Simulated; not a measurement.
All-electron atom: No92+ in [Ne].

Method: Dirac Kohn-Sham, PBE, spin-unpolarised, spherical densities, finite nucleus; Fermi nuclear charge, rms radius 5.9 fm (estimated from 0.836 A^(1/3) + 0.57 fm); computed with a radial shooting solver on a logarithmic mesh with Libxc functionals.

Energy parts (hartree):
| part | energy |
|---|---|
| total | -23270.7768 |
| kinetic | 32891.4481 |
| electron-nucleus | -57209.6489 |
| Hartree | 1268.4296 |
| exchange-correlation | -221.0055 |

Orbitals (lengths in bohr, moments of r in powers of bohr; <r^-3> diverges for s and p1/2):
orbital,occ.,eigenvalue (hartree),<1/r>,<r^-3>,small-component weight
1s1/2,2,-5879.137,149.6,-,1.63e-01
2s1/2,2,-1431.153,39.36,-,4.01e-02
2p1/2,2,-1404.906,39.42,-,4.03e-02
2p3/2,4,-1158.906,26.13,53780,3.28e-02

The highest occupied level is 2p3/2 at -31535 eV. The electron density at the nucleus is 1.374e+07 e/bohr^3. The density falls to 0.001 e/bohr^3 at r = 0.23 bohr. Summed over all electrons, <r^2> = 0.02099 bohr^2, which gives a Langevin (diamagnetic) susceptibility term of -0.0166 x 10^-6 cm^3/mol. For comparison, the ionisation energy in NIST's Atomic Spectra Database is 31700 eV (theoretical). In exact Kohn-Sham theory the highest level is minus the ionisation energy, but local and semilocal functionals leave it too shallow, through self-interaction and a potential that decays too fast; potentials with the right tail come closer.

Time and hardware: the run behind this needed 0.04 s of wall time on one thread (processor not recorded).
